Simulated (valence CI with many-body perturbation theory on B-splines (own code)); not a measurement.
**Rf⁹⁰⁺ in brief**

Calculated by configuration interaction combined with many-body perturbation theory (CI+MBPT): four valence electrons over a frozen Dirac-Fock core [Ne], radial functions for each j: 9 s, 9 p, 8 d, 6 f, 3 g, 1 h, with the one-electron correlation potential Σ1, the two-electron term Σ2, the three-electron term Σ3, Breit, model QED; selected CI, second order for the rest, scaled by the run's own slope (own B-spline code, finite nucleus).

The last digits are not significant, and no measured levels were compared; by estimate large intervals hold to a few tenths of a per cent, small ones and those within an open d or f shell to about a per cent.

Levels are named by their leading jj configuration (3d3/2^4 stands for four electrons in 3d with j = 3/2), which in mixed levels can hold well under half, so a name can repeat and another be missing.

Rates and lifetimes use the calculated energies. Strong lines usually hold to 10 to 20 %, long lifetimes can be off by a factor of two.

(1) What is the ground level?

(2) Name the longest-lived excited levels whose lifetime is computed, and their main decay.

(3) What are the static dipole polarisabilities of the lowest levels?

(4) How well does LS coupling describe the low levels?

(5) What is the ionisation energy?

Results:

(1) (3s^2 3p1/2^2) J=0, composition 67 % 3s²3p² ³P + 33 % 3s²3p² ¹S.

(2) (3s^2 3p1/2 3p3/2) J=2 at 1979.1 eV lives 255 ps, mostly by E2 to (3s^2 3p1/2^2) J=0.

(3) (3s^2 3p1/2^2) J=0 0.000256 bohr³, of which the core gives 8.89e-06.

(4) Among the lowest 20 levels the leading LS term, summed over configurations, holds 58 % on average. For single configurations the figures are 53 % in LS and 91 % in jj coupling. Terms mix most in the J = 2 level at 3053.1 eV, where the leading one holds 26 %.

(5) 15754 eV; NIST lists 15800 ± 300 eV (theoretical).

Cost: the calculation behind this took 32 s of wall time on one thread of Arm Neoverse V1. The host was shared with other jobs, which can slow a run.
